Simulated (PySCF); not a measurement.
C2H6O, charge +1, doublet, geometry from GFN2-xTB (a state made from the parent by changing its charge; the spin is typed, not shown lowest); M06L/6-31G* in PySCF.

Starting point, a job that works:

Input for PySCF:
```python
from pyscf import gto, scf, dft

mol = gto.M(
    atom='''
C 
O  1 1.364630
C  2 1.364630 1 122.596960
H  1 1.094256 2 114.839413 3 -0.000001
H  1 1.108555 4 111.176954 2 123.748001
H  1 1.108555 4 111.176955 5 112.503997
H  3 1.094256 2 114.839412 1 0.000001
H  3 1.108555 7 111.176955 2 123.748002
H  3 1.108555 7 111.176955 8 112.503998
''',
    basis='6-31g*',
    charge=1,
    spin=1,
    verbose=4,
)

mf = dft.UKS(mol)
mf.xc = 'm06l'
mf.kernel()
mf.analyze()
```

It converges to -154.64026 Eh.

Edit:
```diff
     charge=1,
-    spin=1,
 )
```

Task: Predict the outcome of the edited job.

Result: spin was left out for an open shell. The program stops before any SCF cycle: `RuntimeError: Electron number 25 and spin 0 are not consistent`.

Edit:
```diff
 mf.xc = 'm06l'
+mf.disp = 'd3-bj'
 mf.kernel()
```

Task: Predict the outcome of the edited job.

Result: The dispersion key is misspelt. The program stops before any SCF cycle: `ValueError: Unknown dispersion version d3-bj.`.

Edit:
```diff
-mf = dft.UKS(mol)
+mf = dft.RKS(mol)
 mf.xc = 'm06l'
```

Task: What does the program do after this edit?

Result: A restricted method was typed for an open shell. The run ends without an error, but with the result of another method (restricted open-shell): -154.63855 Eh against -154.64026 Eh for the correct input (1.07 kcal/mol).

Edit:
```diff
 O  1 1.364630
-C  2 1.364630 1 122.596960
+C  2 1.364630 2 122.596960
 H  1 1.094256 2 114.839413 3 -0.000001
```

Task: Predict the outcome of the edited job.

Result: Row 3 names one atom for both the bond and the angle. The program stops before any SCF cycle: `numpy.linalg.LinAlgError: A singular matrix detected: slice(s) [0] are singular.`.
